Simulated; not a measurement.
`C[S][Ge][S]C` + `C=C1C=C1O` → `C=C1C=C1OC` + `C[S][Ge][SH]`  (substitution at a C–S bond)

Program: an electronic-structure code. Geometries: PBE0-D4/def2-TZVP. ΔE: electronic, gas phase. CCSD(T)/CBS is the MP2 limit (def2-TZVPP, def2-QZVPP) plus CCSD(T) − MP2 in def2-TZVPP, frozen cores. Functionals use def2-TZVPP. For Ge outer-core shells are correlated without core-valence functions, which leaves a few kJ/mol of doubt a bond. Scalar relativity is left out up to krypton. Each species was taken in one conformer, which may not be the lowest.

Problem. Is it downhill or uphill in electronic energy at CCSD(T)/CBS, and by how much? (Estimate.)

Solution. The calculation gave: Uphill: ΔE = +35.0 kJ/mol.

Problem. What do these levels give: ωB97X-V, ωB97M-V, PBE, r2SCAN, PBE0, MP2/def2-TZVPP, CCSD/def2-TZVPP, HF/def2-QZVPP, MP2/def2-QZVPP, HF/CBS(def2), MP2/CBS(def2), CCSD/CBS(def2)? (Estimate.)

Solution. The calculation gave: ωB97X-V 28.7, ωB97M-V 31.8, PBE 33.8, r2SCAN 33.1, PBE0 33.7, MP2/def2-TZVPP 36.7, CCSD/def2-TZVPP 27.6, HF/def2-QZVPP 15.9, MP2/def2-QZVPP 39.6, HF/CBS(def2) 15.9, MP2/CBS(def2) 41.9, CCSD/CBS(def2) 32.7 kJ/mol.

Largest T1 diagnostic among the species: 0.014.

The D4 term adds +3.8 kJ/mol with B3LYP and +1.8 kJ/mol with PBE0; it sums over pairs of atoms, weighted by their polarisabilities, and B3LYP, whose exchange is more repulsive, gets the larger term. In def2-TZVPP, CCSD(T) changes the Hartree–Fock value by +13.7 kJ/mol (the triples alone add +2.3 kJ/mol) and MP2 changes it by +20.5 kJ/mol.

B3LYP here is the variant with VWN-RPA as its local correlation; programs differ in this.

Wall times of runs on species here (8 to 12 atoms): PBE0-D4/def2-TZVPP single point (4 runs), 2.4 to 5.5 s each on 2 to 4 threads, plus one NVIDIA H100 GPU for one of the runs; PBE0-D4/def2-TZVP vibrational analysis (2 runs), 1.9 to 2.8 min each on 2 threads, plus one NVIDIA H100 GPU for one of the runs. They ran on various AMD EPYC and Arm Neoverse processors. The hosts and some GPUs were shared with other jobs. The program was a development build.
